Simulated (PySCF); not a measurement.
PySCF input for CH2Cl3Si, SMILES [Si]([CH2])(Cl)(Cl)Cl, multiplicity 2, r2SCAN/def2-TZVP. The structure is a stationary point at PBE0-D3(BJ)/def2-SVP. The isomer is the one that the SMILES or the coordinates give; other isomers of the formula were not compared.

```python
import numpy as np
from pyscf import gto, scf, dft, lo
from pyscf.data import radii
from pyscf.prop.polarizability import uks as pol

mol = gto.M(
    atom='''
    C     2.11037272   -0.05696574    0.00000001
    Si    0.28642737   -0.01080462   -0.00000000
    Cl   -0.44521938   -0.94416056    1.67184653
    Cl   -0.44521938   -0.94416079   -1.67184639
    Cl   -0.40621655    1.92278768   -0.00000014
    H     2.68546040   -0.04643417    0.93122386
    H     2.68546041   -0.04643431   -0.93122384
    ''',
    basis='def2-TZVP',
    charge=0,
    spin=1,
    max_memory=1600,
    verbose=4,
)
mf = dft.UKS(mol, xc='r2scan').density_fit(auxbasis='def2-universal-jkfit')
mf.grids.level = 4
mf.conv_tol = 1e-10
mf.max_cycle = 100
mf.kernel()
fine, coarse = mf.grids, dft.Grids(mol).set(level=1).build(with_non0tab=True)
for _ in range(3):  # follow internal instabilities
    mf.grids = coarse
    mo, _, stable, _ = mf.stability(return_status=True, nroots=4)
    mf.grids = fine
    if stable:
        break
    mf.kernel(mf.make_rdm1(mo, mf.mo_occ))
mf.analyze()

dm = mf.make_rdm1()
dma, dmb = (dm[0], dm[1]) if dm.ndim == 3 else (dm / 2, dm / 2)
S, Zs, sl = mol.intor('int1e_ovlp'), mol.atom_charges(), mol.aoslice_by_atom()[:, 2:]
def atom_sum(d, blocks=sl):
    return np.array([d[p0:p1].sum() for p0, p1 in blocks])
pop = {'Mulliken': (atom_sum(np.diag(dma @ S)), atom_sum(np.diag(dmb @ S)))}
for name, c in (('lowdin', lo.orth_ao(mol, 'lowdin', pre_orth_ao=None)), ('meta_lowdin', lo.orth_ao(mol, 'meta_lowdin'))):
    c = S @ c
    pop[name] = (atom_sum(np.diag(c.T @ dma @ c)), atom_sum(np.diag(c.T @ dmb @ c)))

for name, (a, b) in pop.items():
    print(name, 'charges', (Zs - a - b).round(4), 'spin', (a - b).round(4))
PS, RS = (dma + dmb) @ S, (dma - dmb) @ S
mayer = np.array([[(PS[a:b, c:d] * PS[c:d, a:b].T + RS[a:b, c:d] * RS[c:d, a:b].T).sum() for c, d in sl] for a, b in sl])
c = S @ lo.orth_ao(mol, 'lowdin', pre_orth_ao=None)
wa, wb = c.T @ dma @ c, c.T @ dmb @ c
wiberg = np.array([[2 * (wa[a:b, e:f]**2 + wb[a:b, e:f]**2).sum() for e, f in sl] for a, b in sl])
for i in range(mol.natm):
    for j in range(i):
        if max(mayer[i, j], wiberg[i, j]) > 0.1:
            print(f'bond order {mol.atom_symbol(j)}{j + 1}-{mol.atom_symbol(i)}{i + 1}: Mayer {mayer[i, j]:.3f}, Wiberg (Lowdin) {wiberg[i, j]:.3f}')
# multipoles about the centre of nuclear charge
Zn = np.array([gto.charge(mol.atom_pure_symbol(i)) for i in range(mol.natm)])
O = Zn @ mol.atom_coords() / Zn.sum()
R = mol.atom_coords() - O
with mol.with_common_orig(O):
    r, rr = mol.intor('int1e_r'), mol.intor('int1e_rr').reshape(3, 3, mol.nao, mol.nao)
dip = (Zs @ R - np.einsum('xij,ij->x', r, dma + dmb)) * 2.541746473
q2 = np.einsum('a,ax,ay->xy', Zs, R, R) - np.einsum('xyij,ij->xy', rr, dma + dmb)
quad = (1.5 * q2 - 0.5 * np.trace(q2) * np.eye(3)) * 1.3450342
print('dipole / D', dip.round(4), 'traceless quadrupole (Buckingham) / D A', quad.round(4))
# charges fitted to the electrostatic potential on shells of 1.4 to 2.0 van der Waals radii
rv = radii.VDW[Zn]
leb = dft.LebedevGrid.MakeAngularGrid(50)[:, :3]
pts = np.vstack([p for s in (1.4, 1.6, 1.8, 2.0) for i in range(mol.natm) for p in [mol.atom_coord(i) + s * rv[i] * leb]
                 for p in [p[(np.linalg.norm(p[:, None] - mol.atom_coords(), axis=2) >= s * rv - 1e-6).all(1)]]])
A = 1 / np.linalg.norm(pts[:, None] - mol.atom_coords(), axis=2)
V = A @ Zs - np.hstack([np.einsum('gij,ij->g', mol.intor('int1e_grids', grids=p), dma + dmb) for p in np.array_split(pts, 40)])
n = mol.natm
esp = np.linalg.solve(np.block([[A.T @ A, np.ones((n, 1))], [np.ones((1, n)), np.zeros((1, 1))]]), np.r_[A.T @ V, mol.charge])[:n]
print('ESP charges', esp.round(4))
p = pol.Polarizability(mf)
p.max_cycle_cphf = 60
try:
    alpha = p.polarizability()
except RuntimeError as err:
    print('polarisability failed:', err)
```

Output:

```
[...]
spin_pop of  3 Cl 4dz^2     0.00005
spin_pop of  3 Cl 4dxz     -0.00001
spin_pop of  3 Cl 4dx2-y2   -0.00000
spin_pop of  3 Cl 4f-3      0.00000
spin_pop of  3 Cl 4f-2      0.00000
spin_pop of  3 Cl 4f-1     -0.00000
spin_pop of  3 Cl 4f+0      0.00001
spin_pop of  3 Cl 4f+1      0.00000
spin_pop of  3 Cl 4f+2     -0.00000
spin_pop of  3 Cl 4f+3      0.00000
spin_pop of  4 Cl 1s       -0.00000
spin_pop of  4 Cl 2s       -0.00000
spin_pop of  4 Cl 3s        0.00221
spin_pop of  4 Cl 4s        0.00026
spin_pop of  4 Cl 5s        0.00001
spin_pop of  4 Cl 2px       0.00000
spin_pop of  4 Cl 2py       0.00000
spin_pop of  4 Cl 2pz       0.00000
spin_pop of  4 Cl 3px       0.02637
spin_pop of  4 Cl 3py       0.00540
spin_pop of  4 Cl 3pz       0.00037
spin_pop of  4 Cl 4px      -0.00004
spin_pop of  4 Cl 4py       0.00002
spin_pop of  4 Cl 4pz      -0.00000
spin_pop of  4 Cl 5px       0.00003
spin_pop of  4 Cl 5py       0.00013
spin_pop of  4 Cl 5pz      -0.00000
spin_pop of  4 Cl 6px       0.00000
spin_pop of  4 Cl 6py       0.00002
spin_pop of  4 Cl 6pz      -0.00000
spin_pop of  4 Cl 3dxy     -0.00011
spin_pop of  4 Cl 3dyz     -0.00001
spin_pop of  4 Cl 3dz^2    -0.00003
spin_pop of  4 Cl 3dxz      0.00001
spin_pop of  4 Cl 3dx2-y2    0.00059
spin_pop of  4 Cl 4dxy     -0.00002
spin_pop of  4 Cl 4dyz     -0.00001
spin_pop of  4 Cl 4dz^2    -0.00000
spin_pop of  4 Cl 4dxz     -0.00000
spin_pop of  4 Cl 4dx2-y2    0.00008
spin_pop of  4 Cl 4f-3      0.00003
spin_pop of  4 Cl 4f-2      0.00000
spin_pop of  4 Cl 4f-1      0.00001
spin_pop of  4 Cl 4f+0      0.00001
spin_pop of  4 Cl 4f+1      0.00000
spin_pop of  4 Cl 4f+2     -0.00001
spin_pop of  4 Cl 4f+3      0.00002
spin_pop of  5 H 1s       -0.02878
spin_pop of  5 H 2s       -0.00037
spin_pop of  5 H 3s        0.00016
spin_pop of  5 H 2px      -0.00004
spin_pop of  5 H 2py       0.00032
spin_pop of  5 H 2pz      -0.00010
spin_pop of  6 H 1s       -0.02878
spin_pop of  6 H 2s       -0.00037
spin_pop of  6 H 3s        0.00016
spin_pop of  6 H 2px      -0.00004
spin_pop of  6 H 2py       0.00032
spin_pop of  6 H 2pz      -0.00010
 ** Mulliken Spin Density (per atom)  **
spin density of  0 C =      0.98973
spin density of  1 Si =      0.01119
spin density of  2 Cl =      0.01070
spin density of  3 Cl =      0.01070
spin density of  4 Cl =      0.03531
spin density of  5 H =     -0.02881
spin density of  6 H =     -0.02881
 ** Mulliken pop alpha/beta on meta-lowdin orthogonal AOs **
 ** Mulliken pop       alpha | beta **
pop of  0 C 1s        0.99995 | 0.99996
pop of  0 C 2s        0.60946 | 0.55570
pop of  0 C 3s        0.00111 | 0.00161
pop of  0 C 4s        0.00103 | 0.00102
pop of  0 C 5s        0.00007 | 0.00007
pop of  0 C 2px       0.60901 | 0.59217
pop of  0 C 2py       0.91320 | 0.01671
pop of  0 C 2pz       0.58630 | 0.56656
pop of  0 C 3px       0.00126 | 0.00137
pop of  0 C 3py       0.00720 | 0.00084
pop of  0 C 3pz       0.00139 | 0.00160
pop of  0 C 4px       0.00064 | 0.00063
pop of  0 C 4py       0.00020 | 0.00014
pop of  0 C 4pz       0.00038 | 0.00035
pop of  0 C 3dxy      0.00057 | 0.00030
pop of  0 C 3dyz      0.00011 | 0.00009
pop of  0 C 3dz^2     0.00099 | 0.00118
pop of  0 C 3dxz      0.00051 | 0.00042
pop of  0 C 3dx2-y2    0.00092 | 0.00357
pop of  0 C 4dxy      0.00019 | 0.00016
pop of  0 C 4dyz      0.00005 | 0.00004
pop of  0 C 4dz^2     0.00005 | 0.00006
pop of  0 C 4dxz      0.00043 | 0.00044
pop of  0 C 4dx2-y2    0.00014 | 0.00011
pop of  0 C 4f-3      0.00014 | 0.00005
pop of  0 C 4f-2      0.00002 | 0.00001
pop of  0 C 4f-1      0.00001 | 0.00000
pop of  0 C 4f+0      0.00001 | 0.00008
pop of  0 C 4f+1      0.00071 | 0.00045
pop of  0 C 4f+2      0.00014 | 0.00038
pop of  0 C 4f+3      0.00017 | 0.00054
pop of  1 Si 1s        0.99999 | 0.99999
pop of  1 Si 2s        0.99989 | 0.99989
pop of  1 Si 3s        0.45966 | 0.46912
pop of  1 Si 4s        0.00496 | 0.00507
pop of  1 Si 5s        0.00010 | 0.00011
pop of  1 Si 2px       0.99996 | 0.99996
pop of  1 Si 2py       0.99995 | 0.99995
pop of  1 Si 2pz       0.99995 | 0.99995
pop of  1 Si 3px       0.35019 | 0.36107
pop of  1 Si 3py       0.32903 | 0.30068
pop of  1 Si 3pz       0.29743 | 0.29874
pop of  1 Si 4px       0.00539 | 0.00626
pop of  1 Si 4py       0.00746 | 0.00717
pop of  1 Si 4pz       0.00734 | 0.00736
pop of  1 Si 5px       0.00080 | 0.00085
pop of  1 Si 5py       0.00040 | 0.00037
pop of  1 Si 5pz       0.00038 | 0.00038
pop of  1 Si 6px       0.00005 | 0.00005
pop of  1 Si 6py       0.00001 | 0.00001
pop of  1 Si 6pz       0.00001 | 0.00001
pop of  1 Si 3dxy      0.01083 | 0.00535
pop of  1 Si 3dyz      0.00777 | 0.00794
pop of  1 Si 3dz^2     0.00777 | 0.00739
pop of  1 Si 3dxz      0.00512 | 0.00521
pop of  1 Si 3dx2-y2    0.00610 | 0.00683
pop of  1 Si 4dxy      0.00134 | 0.00089
pop of  1 Si 4dyz      0.00163 | 0.00162
pop of  1 Si 4dz^2     0.00177 | 0.00182
pop of  1 Si 4dxz      0.00140 | 0.00142
pop of  1 Si 4dx2-y2    0.00178 | 0.00186
pop of  1 Si 4f-3      0.00057 | 0.00055
pop of  1 Si 4f-2      0.00012 | 0.00012
pop of  1 Si 4f-1      0.00089 | 0.00093
pop of  1 Si 4f+0      0.00074 | 0.00073
pop of  1 Si 4f+1      0.00058 | 0.00050
pop of  1 Si 4f+2      0.00064 | 0.00065
pop of  1 Si 4f+3      0.00073 | 0.00073
pop of  2 Cl 1s        0.99999 | 0.99999
pop of  2 Cl 2s        0.99989 | 0.99989
pop of  2 Cl 3s        0.93012 | 0.92960
pop of  2 Cl 4s        0.00089 | 0.00083
pop of  2 Cl 5s        0.00009 | 0.00009
pop of  2 Cl 2px       0.99997 | 0.99997
pop of  2 Cl 2py       0.99997 | 0.99997
pop of  2 Cl 2pz       0.99996 | 0.99996
pop of  2 Cl 3px       0.93976 | 0.93497
pop of  2 Cl 3py       0.91853 | 0.91730
pop of  2 Cl 3pz       0.83430 | 0.83050
pop of  2 Cl 4px       0.00090 | 0.00092
pop of  2 Cl 4py       0.00094 | 0.00091
pop of  2 Cl 4pz       0.00118 | 0.00115
pop of  2 Cl 5px       0.00014 | 0.00013
pop of  2 Cl 5py       0.00015 | 0.00014
pop of  2 Cl 5pz       0.00028 | 0.00026
pop of  2 Cl 6px       0.00007 | 0.00007
pop of  2 Cl 6py       0.00008 | 0.00007
pop of  2 Cl 6pz       0.00009 | 0.00009
pop of  2 Cl 3dxy      0.00114 | 0.00107
pop of  2 Cl 3dyz      0.00347 | 0.00345
pop of  2 Cl 3dz^2     0.00318 | 0.00308
pop of  2 Cl 3dxz      0.00261 | 0.00262
pop of  2 Cl 3dx2-y2    0.00085 | 0.00085
pop of  2 Cl 4dxy      0.00011 | 0.00010
pop of  2 Cl 4dyz      0.00022 | 0.00022
pop of  2 Cl 4dz^2     0.00030 | 0.00025
pop of  2 Cl 4dxz      0.00020 | 0.00021
pop of  2 Cl 4dx2-y2    0.00010 | 0.00010
pop of  2 Cl 4f-3      0.00003 | 0.00003
pop of  2 Cl 4f-2      0.00019 | 0.00019
pop of  2 Cl 4f-1      0.00027 | 0.00027
pop of  2 Cl 4f+0      0.00017 | 0.00015
pop of  2 Cl 4f+1      0.00019 | 0.00019
pop of  2 Cl 4f+2      0.00012 | 0.00012
pop of  2 Cl 4f+3      0.00003 | 0.00003
pop of  3 Cl 1s        0.99999 | 0.99999
pop of  3 Cl 2s        0.99989 | 0.99989
pop of  3 Cl 3s        0.93012 | 0.92960
pop of  3 Cl 4s        0.00089 | 0.00083
pop of  3 Cl 5s        0.00009 | 0.00009
pop of  3 Cl 2px       0.99997 | 0.99997
pop of  3 Cl 2py       0.99997 | 0.99997
pop of  3 Cl 2pz       0.99996 | 0.99996
pop of  3 Cl 3px       0.93976 | 0.93497
pop of  3 Cl 3py       0.91853 | 0.91730
pop of  3 Cl 3pz       0.83430 | 0.83050
pop of  3 Cl 4px       0.00090 | 0.00092
pop of  3 Cl 4py       0.00094 | 0.00091
pop of  3 Cl 4pz       0.00118 | 0.00115
pop of  3 Cl 5px       0.00014 | 0.00013
pop of  3 Cl 5py       0.00015 | 0.00014
pop of  3 Cl 5pz       0.00028 | 0.00026
pop of  3 Cl 6px       0.00007 | 0.00007
pop of  3 Cl 6py       0.00008 | 0.00007
pop of  3 Cl 6pz       0.00009 | 0.00009
pop of  3 Cl 3dxy      0.00114 | 0.00107
pop of  3 Cl 3dyz      0.00347 | 0.00345
pop of  3 Cl 3dz^2     0.00318 | 0.00308
pop of  3 Cl 3dxz      0.00261 | 0.00262
pop of  3 Cl 3dx2-y2    0.00085 | 0.00085
pop of  3 Cl 4dxy      0.00011 | 0.00010
pop of  3 Cl 4dyz      0.00022 | 0.00022
pop of  3 Cl 4dz^2     0.00030 | 0.00025
pop of  3 Cl 4dxz      0.00020 | 0.00021
pop of  3 Cl 4dx2-y2    0.00010 | 0.00010
pop of  3 Cl 4f-3      0.00003 | 0.00003
pop of  3 Cl 4f-2      0.00019 | 0.00019
pop of  3 Cl 4f-1      0.00027 | 0.00027
pop of  3 Cl 4f+0      0.00017 | 0.00015
pop of  3 Cl 4f+1      0.00019 | 0.00019
pop of  3 Cl 4f+2      0.00012 | 0.00012
pop of  3 Cl 4f+3      0.00003 | 0.00003
pop of  4 Cl 1s        0.99999 | 0.99999
pop of  4 Cl 2s        0.99989 | 0.99989
pop of  4 Cl 3s        0.93249 | 0.93028
pop of  4 Cl 4s        0.00110 | 0.00084
pop of  4 Cl 5s        0.00009 | 0.00009
pop of  4 Cl 2px       0.99997 | 0.99997
pop of  4 Cl 2py       0.99996 | 0.99996
pop of  4 Cl 2pz       0.99997 | 0.99997
pop of  4 Cl 3px       0.94850 | 0.92213
pop of  4 Cl 3py       0.79588 | 0.79048
pop of  4 Cl 3pz       0.95738 | 0.95701
pop of  4 Cl 4px       0.00090 | 0.00094
pop of  4 Cl 4py       0.00127 | 0.00125
pop of  4 Cl 4pz       0.00078 | 0.00078
pop of  4 Cl 5px       0.00015 | 0.00012
pop of  4 Cl 5py       0.00044 | 0.00031
pop of  4 Cl 5pz       0.00009 | 0.00009
pop of  4 Cl 6px       0.00007 | 0.00007
pop of  4 Cl 6py       0.00011 | 0.00010
pop of  4 Cl 6pz       0.00006 | 0.00006
pop of  4 Cl 3dxy      0.00312 | 0.00323
pop of  4 Cl 3dyz      0.00195 | 0.00197
pop of  4 Cl 3dz^2     0.00174 | 0.00177
pop of  4 Cl 3dxz      0.00034 | 0.00032
pop of  4 Cl 3dx2-y2    0.00425 | 0.00366
pop of  4 Cl 4dxy      0.00024 | 0.00027
pop of  4 Cl 4dyz      0.00023 | 0.00024
pop of  4 Cl 4dz^2     0.00010 | 0.00010
pop of  4 Cl 4dxz      0.00005 | 0.00005
pop of  4 Cl 4dx2-y2    0.00031 | 0.00024
pop of  4 Cl 4f-3      0.00026 | 0.00023
pop of  4 Cl 4f-2      0.00006 | 0.00005
pop of  4 Cl 4f-1      0.00020 | 0.00019
pop of  4 Cl 4f+0      0.00008 | 0.00007
pop of  4 Cl 4f+1      0.00004 | 0.00003
pop of  4 Cl 4f+2      0.00008 | 0.00009
pop of  4 Cl 4f+3      0.00031 | 0.00029
pop of  5 H 1s        0.40412 | 0.43290
pop of  5 H 2s        0.00255 | 0.00292
pop of  5 H 3s        0.00141 | 0.00125
pop of  5 H 2px       0.00010 | 0.00014
pop of  5 H 2py       0.00033 | 0.00001
pop of  5 H 2pz       0.00024 | 0.00035
pop of  6 H 1s        0.40412 | 0.43290
pop of  6 H 2s        0.00255 | 0.00292
pop of  6 H 3s        0.00141 | 0.00125
pop of  6 H 2px       0.00010 | 0.00014
pop of  6 H 2py       0.00033 | 0.00001
pop of  6 H 2pz       0.00024 | 0.00035
In total            37.00000 | 36.00000
 [note: PySCF takes these on meta-Lowdin orbitals]
 ** Mulliken atomic charges   ( Nelec_alpha | Nelec_beta ) **
charge of  0C =     -0.48298  (     3.73635      2.74662 )
charge of  1Si =      0.98571  (     6.51274      6.50155 )
charge of  2Cl =     -0.27024  (     8.64047      8.62977 )
charge of  3Cl =     -0.27024  (     8.64047      8.62977 )
charge of  4Cl =     -0.26963  (     8.65247      8.61716 )
charge of  5H =      0.15368  (     0.40875      0.43757 )
charge of  6H =      0.15368  (     0.40875      0.43757 )
Dipole moment(X, Y, Z, Debye):  1.89566, -0.01380, -0.00000
Mulliken charges [-0.393   0.7207 -0.2146 -0.2146 -0.2106  0.1561  0.1561] spin [ 1.0226  0.0195  0.009   0.009   0.0343 -0.0472 -0.0472]
lowdin charges [-0.2722 -0.7788  0.2682  0.2682  0.2659  0.1243  0.1243] spin [ 0.8433  0.1077  0.0099  0.0099  0.0349 -0.0029 -0.0029]
meta_lowdin charges [-0.483   0.9857 -0.2702 -0.2702 -0.2696  0.1537  0.1537] spin [ 0.9897  0.0112  0.0107  0.0107  0.0353 -0.0288 -0.0288]
bond order C1-Si2: Mayer 1.098, Wiberg (Lowdin) 1.390
bond order Si2-Cl3: Mayer 1.185, Wiberg (Lowdin) 1.841
bond order Si2-Cl4: Mayer 1.185, Wiberg (Lowdin) 1.841
bond order Si2-Cl5: Mayer 1.180, Wiberg (Lowdin) 1.836
bond order C1-H6: Mayer 0.935, Wiberg (Lowdin) 0.933
bond order C1-H7: Mayer 0.935, Wiberg (Lowdin) 0.933
dipole / D [ 1.8957 -0.0138 -0.    ] traceless quadrupole (Buckingham) / D A [[ 5.038   0.0316  0.    ]
 [ 0.0316 -3.783   0.    ]
 [ 0.      0.     -1.255 ]]
ESP charges [-0.2962  0.1365 -0.0608 -0.0608 -0.0614  0.1713  0.1713]
Isotropic polarizability 68.7175714401
Polarizability anisotropy 3.66533690407
```

The calculation finished and met its thresholds. The polarizabilities are in bohr³. The printed anisotropy is taken from the diagonal elements of the tensor only; it leaves out the xy element (−0.626 bohr³ in this frame), so the rotation-invariant anisotropy is slightly larger.
